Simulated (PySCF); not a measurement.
All values below come from TPSSh-D3(BJ)/def2-TZVP // BP86-D3(BJ)/def2-SVP (PySCF). Gas-phase values, no solvent. One relaxed conformer stands for a flexible species; it need not be the lowest. 

Reference species: [Mo(OH)6] (neutral, multiplicity 1).

```yaml
HOMO: -7.91 eV
charge on the central atom (Mulliken): 1.59 e
coordination_number: 6
LUMO: -4.01 eV
```

After one change: the HOMO rises by 1.33 eV; the charge on the central atom (Mulliken) decreases by 0.31 e; the coordination number stays essentially unchanged; the LUMO rises by 0.92 eV.

Task: What was changed between the two runs? The new species is one of these.
A) [Mo(OH)5(CH3)]
B) [Mo(OH)3(CH3)3]
C) [Mo(OH)2(CH3)4]
D) [Mo(OH)4(CH3)2]

Result: B, [Mo(OH)3(CH3)3]
